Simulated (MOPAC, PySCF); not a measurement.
Constitutional and geometric isomers with formula C3H5N. All species are isolated molecules in the gas phase. One relaxed conformer stands for each flexible species; it need not be the lowest. Strings in code marks are SMILES.

Quantity: electronic energy of isomers of C3H5N relative to `[H]/N=C\C=C` (C–C–C–N torsion 180°), in kJ/mol. Semi-empirical values (MOPAC) are differences of heats of formation.

Level 1: B3LYP-D3(BJ)/def2-TZVP (PySCF)
Level 2: PBE-D3(BJ)/def2-TZVP // B3LYP-D3(BJ)/def2-TZVP (PySCF)
Level 3: B3LYP/3-21G // B3LYP-D3(BJ)/def2-TZVP (PySCF)
Level 4: PM3 // B3LYP-D3(BJ)/def2-TZVP (MOPAC)

| species | level 1 | level 2 | level 3 | level 4 |
|---|---|---|---|---|
| `C=C=CN` | 66.3 | 59.5 | 57.6 | 47.0 |
| `CC=C=N` | [?] | 9.73 | -2.96 | 18.57 |
| `C#CCN` | 104.2 | 106.6 | [?] | 54.5 |
| `NC1=CC1` | 139.8 | [?] | 145.1 | [?] |
| `C1=CNC1` | 99.4 | [?] | 101.0 | 60.2 |

Q: What belongs in the gaps?

A: 
- `CC=C=N`, level 1: 17.80
- `C#CCN`, level 3: 102.0
- `NC1=CC1`, level 2: 117.3
- `NC1=CC1`, level 4: 134.5
- `C1=CNC1`, level 2: 77.0
